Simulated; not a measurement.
The cluster Si3C5, relaxed as a singlet with RKS PBE-D4/def2-SVP, starting from the GFN1-xTB geometry. Force threshold 0.02 eV/Å.

The structure comes from a short search, and lower isomers may exist.

Start:

```csv
atom,x (Å),y (Å),z (Å)
Si1,2.422,-0.920,-0.198
Si2,0.942,2.081,1.238
Si3,-2.589,-0.894,-0.801
C4,0.997,0.344,0.308
C5,0.645,-0.924,-0.417
C6,-1.344,0.239,-0.038
C7,-0.752,-0.962,-0.610
C8,-0.321,1.036,0.518
```

```json
{"step": "1", "energy (eV)": "-28782.0599", "largest force component (eV/Å)": "1.458", "SCF passes": "20"}
{"step": "2", "energy (eV)": "-28782.1063", "largest force component (eV/Å)": "0.787", "SCF passes": "21"}
{"step": "3", "energy (eV)": "-28782.1284", "largest force component (eV/Å)": "0.083", "SCF passes": "21"}
{"step": "4", "energy (eV)": "-28782.1290", "largest force component (eV/Å)": "0.037", "SCF passes": "24"}
{"step": "5", "energy (eV)": "-28782.1291", "largest force component (eV/Å)": "0.005", "SCF passes": "24"}
```

Force components are those of the run's own axes.

End:

```xyz
8

Si    2.4184   -0.9238   -0.1996
Si    0.9366    2.0822    1.2368
Si   -2.6073   -0.9002   -0.8060
C     0.9932    0.3429    0.3071
C     0.6597   -0.9066   -0.4069
C    -1.3392    0.2185   -0.0474
C    -0.7656   -0.9451   -0.6034
C    -0.2959    1.0322    0.5194
```

By distances, no bond broke or formed. The bond that changes most is C6–C7, from 1.46 to 1.41 Å (atoms count from 1).

No frequencies were taken in this run, so the end may be a saddle point.

Run time 5.5 s (4 threads of Arm Neoverse V1 on a shared host).
